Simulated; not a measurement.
Reactions of `[SiH3]CCBr`.

Program: an electronic-structure code. Geometries: PBE0-D4/def2-TZVP. ΔE: electronic, gas phase. CBS: MP2 limit from def2 TZ/QZ plus the TZ coupled-cluster correction, frozen cores. This one scheme is used for every species. Elements past krypton have def2 core potentials. For Br, Ge, I outer-core shells are correlated without core-valence functions, which leaves a few kJ/mol of doubt a bond. Scalar relativity is left out up to krypton. Each species was taken in one conformer, which may not be the lowest.

(1) Order these by ΔE at CCSD(T)/CBS, lowest first. (Estimate.)
A. `[SiH3]CCBr` + CH₃SH → `CS[SiH3]` + `CCBr`
B. `[SiH3]CCBr` + `O[SiH]([SiH3])Cl` → `O[Si]([SiH3])([SiH3])Cl` + `CCBr`
C. `[SiH3]CCBr` + HI → `[SiH3]I` + `CCBr`
D. `[SiH3]CCBr` + `[OH][GeH3]` → `[SiH3][O][GeH3]` + `CCBr`
E. `[SiH3]CCBr` + `BO` → `BOC[SiH3]` + `CBr`

Largest T1 diagnostic: 0.014, for `BOC[SiH3]`.

## Answers

(1) D (-26.4 kcal/mol), C (-22.5 kcal/mol), A (-15.3 kcal/mol), B (-1.8 kcal/mol), E (+16.4 kcal/mol).

Wall-clock times of runs on species here: PBE0-D4/def2-TZVP vibrational analysis (13 runs), 3.6 s to 3.5 min each. They ran on 2 to 4 threads of various Arm Neoverse and Intel Xeon processors (where recorded), plus one NVIDIA H100 GPU for one of the runs. Some shared hosts and GPUs; development build.
